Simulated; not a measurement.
Cost and difference from CCSD(T) for [SiH2]+ (multiplicity 2, 49 basis functions): one start relaxed (with any descent from a saddle) and its vibrations computed at each level with the program in def2-TZVP; correlated levels with the program's default frozen cores. Costs are ratios of processor time on one shared machine, given to one figure, and levels within a factor of 2 count as equal; they include the program's searches for a lower electronic state, finite-difference vibrations and, for the cheapest levels, a share of start-up time. The cheapest run took about 3 core-seconds; the ratios of the correlated levels grow steeply with the size of the molecule.

End geometry at CCSD(T) (unrestricted):

```xyz
3

Si    -0.3659     0.0000     0.0000
H      0.3758     0.0000     1.2858
H      0.3758     0.0000    -1.2858
```
Charge +1, spin multiplicity 2.

```
level    relative cost  geometry steps  largest bond-length difference (Å)  mean absolute wavenumber difference, modes matched by rank (cm⁻¹)
-------  -------------  --------------  ----------------------------------  -----------------------------------------------------------------
HF                   1               9                               0.016                                                                107
MP2                  2               9                               0.009                                                                 60
r2SCAN0              4               9                               0.004                                                                 17
CCSD(T)             10               9                  zero by definition                                                 zero by definition
```

CCSD(T) costs about 10 times the cheapest level here. Below it, the mean wavenumber difference runs from 17 cm⁻¹ (r2SCAN0) to 107 cm⁻¹ (HF).

CCSD(T) is a level with limits of its own, so these are differences from it and not errors.
